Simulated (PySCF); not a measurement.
## Finite-field polarisability of P²⁺ (phosphorus, charge +2)

[Ne] 3s2 3p1, 2P determinant. Computed with PySCF 2.14 in aug-cc-pV(T+d)Z with one added diffuse shell each of s, p, d, f type (7s6p5d3f, 71 functions), with the non-relativistic Hamiltonian (point nucleus). Frozen: [Ne]. Energy changes in a uniform field (μhartree):

```tsv
axis	F (au)	HF	MP2	CCSD	CCSD(T)
x	0.0045	-99.437	-96.374	-95.213	-95.114
x	0.009	-397.771	-385.524	-380.878	-380.486
y	0.0047	-100.365	-97.845	-96.064	-96.016
y	0.0094	-401.552	-391.475	-384.354	-384.160
```

By symmetry the remaining axis equals x.

Derive α along x at CCSD(T) from the two fields.

With ΔE = −αF²/2 − γF⁴/24, α = −(16 ΔE(F) − ΔE(2F))/(6F²) = 9.394 bohr³.

And the mean polarisability at each level?

The components xx, yy, zz at CCSD(T) are 9.394, 8.692, 9.394, the third axis being equal by symmetry to one of the two computed. Means: HF 9.576, MP2 9.298, CCSD 9.168, CCSD(T) 9.160 bohr³.
